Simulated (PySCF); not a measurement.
C2H7BBrN.
Bonds: C1–C2, C2–B3, B3–N4, B3–Br5. Hydrogens: H6, H7, H8 on C1; H9, H10 on C2; H11, H12 on N4.

Computed by this run: PySCF, PBE0-D3(BJ)/def2-SVP geometry optimisation, gas phase; density fitting, grid level 1; the optimiser is geomeTRIC in internal coordinates, started from a GFN2-xTB structure.

Step 0: E = -74378.8210 eV
```
atom  x, y, z in Å  |  force x, y, z in eV/Å
C1     -1.0607   -0.0248    0.2844    0.437   0.545  -0.220
C2     -0.2640    1.1797   -0.2214    0.100  -0.519   0.273
B3      1.3061    1.1026   -0.0021   -0.913  -0.111  -0.050
N4      1.9409    0.0278    0.5858    0.227  -0.288   0.163
Br5     2.3943    2.5619   -0.5688    0.450   0.630  -0.251
H6     -2.1245    0.1124    0.1030   -0.436  -0.044  -0.026
H7     -0.7475   -0.9349   -0.2243    0.061  -0.450  -0.157
H8     -0.9159   -0.1590    1.3549   -0.010  -0.150   0.456
H9     -0.4753    1.3150   -1.2880    0.096   0.162  -0.304
H10    -0.6533    2.0830    0.2612    0.053   0.343   0.067
H11     2.9372   -0.0263    0.7270    0.196   0.083  -0.016
H12     1.4529   -0.7868    0.9174   -0.261  -0.201   0.064
```

Step 1: E = -74378.8676 eV
```
atom  x, y, z in Å  |  force x, y, z in eV/Å
C1     -1.0600   -0.0249    0.2830   -0.037  -0.082   0.040
C2     -0.2635    1.1727   -0.2155   -0.097   0.091  -0.060
B3      1.2906    1.0968   -0.0003    0.110   0.133  -0.054
N4      1.9400    0.0214    0.5906   -0.018  -0.010   0.004
Br5     2.4066    2.5958   -0.5920   -0.090  -0.126   0.050
H6     -2.1409    0.0953    0.1069    0.037  -0.008   0.006
H7     -0.7540   -0.9565   -0.2234   -0.013   0.026   0.019
H8     -0.9266   -0.1781    1.3678   -0.011  -0.002  -0.034
H9     -0.4492    1.3363   -1.2939    0.045   0.002   0.039
H10    -0.6278    2.1025    0.2603    0.050  -0.023  -0.014
H11     2.9413   -0.0200    0.7243    0.008  -0.002   0.002
H12     1.4338   -0.7906    0.9212    0.017   0.001   0.001
```

Question: Estimate the geometry and energy of step 2. (The exact step hangs on the optimiser's Hessian estimate; all steps are aligned on step 1, rigid shifts and turns removed.)

Answer: E = -74378.8689 eV, largest force 0.062 eV/Å
```
atom  x, y, z in Å  |  force x, y, z in eV/Å
C1     -1.0644   -0.0254    0.2828    0.003   0.002  -0.001
C2     -0.2649    1.1737   -0.2158   -0.044  -0.022   0.006
B3      1.2900    1.0952    0.0003    0.034   0.048  -0.020
N4      1.9437    0.0220    0.5909   -0.026  -0.020   0.008
Br5     2.3999    2.5879   -0.5901   -0.005  -0.003   0.000
H6     -2.1440    0.0953    0.1060   -0.001   0.002  -0.003
H7     -0.7597   -0.9566   -0.2229    0.003   0.006  -0.001
H8     -0.9330   -0.1801    1.3666    0.002   0.005  -0.003
H9     -0.4442    1.3395   -1.2936    0.013  -0.005   0.000
H10    -0.6226    2.1048    0.2596    0.013  -0.002   0.008
H11     2.9458   -0.0133    0.7215   -0.001  -0.007   0.004
H12     1.4436   -0.7924    0.9239    0.008  -0.004   0.003
```

The energy changes by -0.0013 eV. The first-order estimate −F·Δx gives -0.0025 eV and the mean of the old and new forces, exact on a quadratic surface, -0.0012 eV. The step makes an angle of 69° with the force vector and moves no atom by more than 0.011 Å.

The cost below is that of the whole optimisation. Hardware: one thread, Intel Xeon Platinum 8488C (x86_64) (shared host). Cost: 18 s of wall time, 0.54 GiB resident at most.
